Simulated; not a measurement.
Values are calculated unless marked as measured or tabulated.
Task: Db5+, configuration [Rn] 5f14. Level of theory: scalar-relativistic Kohn-Sham, LDA (Slater exchange, Perdew-Wang correlation), spin-polarised, spherical densities, finite nucleus; Fermi nuclear charge, rms radius 5.96 fm (estimated from 0.836 A^(1/3) + 0.57 fm) (a radial shooting solver on a logarithmic mesh with Libxc functionals). Some entries of the table are withheld. Estimate them.

orbital,occ.,eigenvalue (eV),r(max) (bohr)
1s,2,(1),0.006220
2s,2,-31931.29,0.03883
2p,6,-25052.02,(2)
3s,2,-8432.203,0.1112
3p,6,-6576.629,0.1176
3d,10,-5287.548,0.09688
4s,2,-2350.203,(3)
4p,6,-1747.701,0.2704
4d,10,-1256.748,0.2729
4f,14,-776.2469,0.2314
5s,2,-604.6566,0.4959
5p,6,-407.5870,0.5602
5d,10,-234.8584,0.6209
6s,2,(4),1.020
6p,6,-89.3446,1.238
5f,14,-77.0773,0.7217

Result: 
(1) 1s eigenvalue (eV): -161567.2
(2) 2p r(max) (bohr): 0.03477
(3) 4s r(max) (bohr): 0.2464
(4) 6s eigenvalue (eV): -137.4700

Time and hardware: the calculation behind this took 0.49 s of wall time on one thread (processor not recorded).
